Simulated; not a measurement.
Species: Cm. Configuration: [Rn] 5f7.25 6d0.75 7s2 (fractional occupations, a model configuration). All-electron calculation, scalar-relativistic Kohn-Sham, r2SCAN, spin-polarised, spherical densities, finite nucleus; open shells are filled with parallel spins first (spin-orbit coupling, left out, can overturn this in heavy ions); meta-GGA in the generalised Kohn-Sham scheme; Fermi nuclear charge, rms radius 5.8153 fm. Program: a radial shooting solver on a logarithmic mesh with Libxc functionals.

Local quantities along the radius. ELF = 1/(1 + alpha^2) is the electron localisation function; alpha = (tau - tau_W)/tau_unif compares the Pauli kinetic energy density with that of the uniform gas (summed over spins); s = |grad rho|/(2 (3 pi^2)^(1/3) rho^(4/3)) is the reduced gradient; -r V(r) is the screened charge that the Kohn-Sham potential of spin up presents (atomic units). tau is taken from the large components.

r (bohr)    ELF    alpha       s  -r V(r)
0.001178  1.000  0.02231  0.8750    95.25
0.001622  0.999  0.02750  0.7745    94.93
0.002233  0.999  0.03597  0.7083    94.51
0.0031    0.997  0.05132  0.6722    93.91
0.00427   0.994  0.08033  0.6663    93.13
0.00588   0.980   0.1426  0.6884    92.10
0.008162  0.919   0.2972  0.7319    90.71
0.01124   0.692   0.6677  0.7518    88.86
0.01548   0.382    1.271  0.6293    86.44
0.02149   0.385    1.265  0.3624    83.44
0.02959   0.647   0.7389  0.2863    79.83
0.04075   0.741   0.5918  0.3928    75.27
0.05657   0.492    1.017  0.4719    69.53
0.07791   0.379    1.280  0.2553    63.02
0.1073    0.674   0.6954  0.2492    55.92
0.1489    0.548   0.9076  0.4463    47.62
0.2051    0.345    1.377  0.2123    39.14
0.2825    0.703   0.6498  0.2518    31.13
0.3921    0.504   0.9929  0.5386    23.25
0.54      0.375    1.292  0.3110    16.86
0.7436    0.641   0.7482  0.3909    11.79
1.024     0.443    1.120  0.5234    7.580
1.422     0.525   0.9510  0.5483    4.673
1.958     0.473    1.055  0.8603    2.795
2.696     0.190    2.068   1.107    1.637
3.743     0.364    1.322   1.029    1.122
5.154     0.626   0.7726   1.734   0.7022
7.098     0.310    1.494   3.986   0.4215
9.853     0.009    10.55   12.39   0.1985
13.57     0.000    192.3   51.32  0.04403

On this mesh the ELF has minima near r = 0.018, 0.066, 0.17, 0.46, 1.0, 2.7 bohr, which separate the shells, and maxima near 0.041 (0.74), 0.13 (0.70), 0.28 (0.70), 0.74 (0.64), 1.7 (0.55), 5.2 (0.63).

Self-consistent cycle (total energy in hartree, residual of the potential): 1: -31198.74857, 1e+01; 2: -31202.02376, 5e+00; 3: -31202.98151, 1e+00; 4: -31203.18845, 3e-01; 5: -31203.25974, 2e-02; 6: -31203.27041, 6e-03; 7: -31203.27072, 1e-03; 8: -31203.27076, 1e-03; 9: -31203.27076, 2e-04; 10: -31203.27075, 9e-05; 11: -31203.27075, 3e-06.

The calculation behind this took 0.43 s (wall time) on one thread (processor not recorded).
